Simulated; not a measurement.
A set of 12 reactions (group exchange), with CCSD(T)/CBS values in kJ/mol:

```json
{"reaction": "`CCB(C)[SiH3]` + `FCS` → `CB(F)[SiH3]` + `CCCS`", "ΔE": "-193.7"}
{"reaction": "`OB(O)[Te]C(F)(F)F` + `C[SiH3]` → `C[SiH2][Te]B(O)O` + `FC(F)F`", "ΔE": "-120.3"}
{"reaction": "`[CH3][Y]([NH2])[NH2]` + CH₄ → `[CH3][Y]([CH3])[NH2]` + NH₃", "ΔE": "127.8"}
{"reaction": "`CC[Si](N)(O)Cl` + `C=C` → `C=C[Si](N)(O)Cl` + `CC`", "ΔE": "-3.0"}
{"reaction": "`BO[SiH3]` + `B1C=C1` → `BB1C=C1` + `O[SiH3]`", "ΔE": "130.8"}
{"reaction": "`CO[SiH3]` + `C[O][ZnH]` → `[SiH3]C[O][ZnH]` + CH₃OH", "ΔE": "99.5"}
{"reaction": "`[InH3]` + `COC(=N)O` → `N=C(O)[O][InH2]` + CH₄", "ΔE": "-159.0"}
{"reaction": "`[BH2][SnH2][CH2]F` + `C/C=C(/C)F` → `F[CH2][SnH2][F]` + `B/C(C)=C/C`", "ΔE": "-153.3"}
{"reaction": "`FB(F)C(F)(F)F` + `FC=C(F)F` → `FC(F)=C(F)C(F)(F)F` + `FBF`", "ΔE": "12.1"}
{"reaction": "`CNBOCF` + `O=CCCBr` → `CNBCBr` + `O=CCOCF`", "ΔE": "146.4"}
{"reaction": "`OB(O)[Te]C(F)(F)F` + CH₄ → `C[Te]C(F)(F)F` + `OBO`", "ΔE": "76.8"}
{"reaction": "`N[SiH](Cl)[GeH3]` + CH₄ → `C[SiH](Cl)[GeH3]` + NH₃", "ΔE": "59.0"}
```

Calculated with an electronic-structure code (gas phase, PBE0-D4/def2-TZVP geometries, no zero-point term in ΔE). CCSD(T)/CBS is the MP2 limit (def2-TZVPP, def2-QZVPP) plus CCSD(T) − MP2 in def2-TZVPP, frozen cores. This one scheme is used for every species. Double bonds are as drawn, so ΔE can hold a change between cis and trans. Functionals use def2-TZVPP. B3LYP here is the variant with VWN-RPA as its local correlation; programs differ in this. Elements past krypton have def2 core potentials. For Br, Ge, In, Sn, Te, Y outer-core shells are correlated without core-valence functions, which leaves a few kJ/mol of doubt a bond. Scalar relativity is left out up to krypton. Each species was taken in one conformer, which may not be the lowest.

(1) Give the mean, mean absolute and largest difference (level minus CCSD(T)/CBS, kJ/mol) for: PBE-D4, r2SCAN-D4, ωB97X-V, B2PLYP, PBE0, B3LYP, MP2/def2-TZVPP, SCS-MP2/def2-TZVPP, CCSD/def2-TZVPP, CCSD(T)/def2-TZVPP, HF/def2-QZVPP, SCS-MP2/def2-QZVPP, HF/CBS(def2), MP2/CBS(def2). (Best estimate.)

The largest T1 diagnostic in the set is 0.017, for `C[O][ZnH]` (customary mark 0.02).

CCSD(T)/CBS is a level of theory with its own doubt, and the functionals carry their triple-zeta basis error, so these figures describe this set and don't rank the functionals.

Answers

(1) Computed: 
```json
{"level": "PBE-D4", "mean": "1.0", "mean absolute": "8.5", "largest": "-15.1"}
{"level": "r2SCAN-D4", "mean": "1.9", "mean absolute": "4.9", "largest": "9.3"}
{"level": "ωB97X-V", "mean": "3.2", "mean absolute": "4.2", "largest": "16.6"}
{"level": "B2PLYP", "mean": "2.7", "mean absolute": "3.3", "largest": "7.8"}
{"level": "PBE0", "mean": "1.5", "mean absolute": "5.8", "largest": "18.6"}
{"level": "B3LYP", "mean": "4.0", "mean absolute": "5.4", "largest": "13.5"}
{"level": "MP2/def2-TZVPP", "mean": "0.2", "mean absolute": "4.5", "largest": "-10.3"}
{"level": "SCS-MP2/def2-TZVPP", "mean": "1.6", "mean absolute": "4.1", "largest": "10.5"}
{"level": "CCSD/def2-TZVPP", "mean": "2.4", "mean absolute": "3.3", "largest": "12.6"}
{"level": "CCSD(T)/def2-TZVPP", "mean": "1.7", "mean absolute": "2.7", "largest": "10.5"}
{"level": "HF/def2-QZVPP", "mean": "4.7", "mean absolute": "9.7", "largest": "28.0"}
{"level": "SCS-MP2/def2-QZVPP", "mean": "0.6", "mean absolute": "4.1", "largest": "10.0"}
{"level": "HF/CBS(def2)", "mean": "4.6", "mean absolute": "9.6", "largest": "28.2"}
{"level": "MP2/CBS(def2)", "mean": "-1.5", "mean absolute": "5.2", "largest": "-12.1"}
```

Wall-clock times of runs on species here (4 to 16 atoms): PBE-D4/def2-TZVPP single point (43 runs), 0.3 to 7.5 s each on 2 to 4 threads, plus one NVIDIA H100 GPU for 4 of the runs; r2SCAN-D4/def2-TZVPP single point (43 runs), 0.6 to 13 s each on 2 to 4 threads, plus one NVIDIA H100 GPU for 4 of the runs; wB97X-V/def2-TZVPP single point (43 runs), 0.75 to 22 s each on 2 to 4 threads, plus one NVIDIA H100 GPU for 4 of the runs; PBE0-D4/def2-TZVP relaxation (43 runs), 0.85 s to 4.2 min each on 2 to 4 threads, plus one NVIDIA H100 GPU for 6 of the runs; CCSD(T)/def2-TZVPP single point (41 runs), 0.55 s to 10 min each on 2 to 4 threads, plus one NVIDIA H100 GPU for 6 of the runs; PBE0-D4/def2-TZVP vibrational analysis (29 runs), 1.7 s to 3.3 min each on 2 to 4 threads, plus one NVIDIA H100 GPU for 3 of the runs. They ran on various AMD EPYC, Arm Neoverse and Intel Xeon processors (where recorded). Some hosts and some GPUs were shared, so the times are rough. The program was a development build.
